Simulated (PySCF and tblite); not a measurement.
Results of a calculation; reference values are marked as such.
C₆H₁₃N, numbered as in [CH3:1][N:2]1[CH2:3][CH2:4][CH2:5][CH2:6][CH2:7]1.

Level: PBE0-D3(BJ)/def2-TZVP//PBE0-D3(BJ)/def2-SVP, thermal terms from GFN2-xTB, symmetry numbers and mirror pairs counted. Conformers within 4 kcal/mol (GFN2-xTB free energy) were kept, 5 at most. Programs: PySCF with density fitting and tblite.

The 6-ring runs over atoms 2–3–4–5–6–7.

| conformer | shape | symmetry |
| --- | --- | --- |
| 1 | 6-ring chair (all substituents equatorial) | Cs |
| 2 | 6-ring chair (C1 axial) | Cs |

Which of these conformers is the most populated at 298.15 K, and with what share?

Conformer 1, about 100 %.

Give the DFT energies and free energies relative to the lowest, and all weights.


```
conformer                                       shape  E(DFT) kcal/mol  G(298.15 K) kcal/mol  weight %
        1  6-ring chair (all substituents equatorial)             0.00                  0.00      99.8
        2                     6-ring chair (C1 axial)             3.36                  3.73       0.2
```

How does its share change from 250 K to 373.15 K?

From 100 % to 99 %; the mixing entropy goes from 0.01 to 0.08 cal/(mol K).

Time and hardware: the run behind this (20 atoms in its input) took 1.8 min of wall time on one thread of Arm Neoverse V1. The host was shared with other jobs.
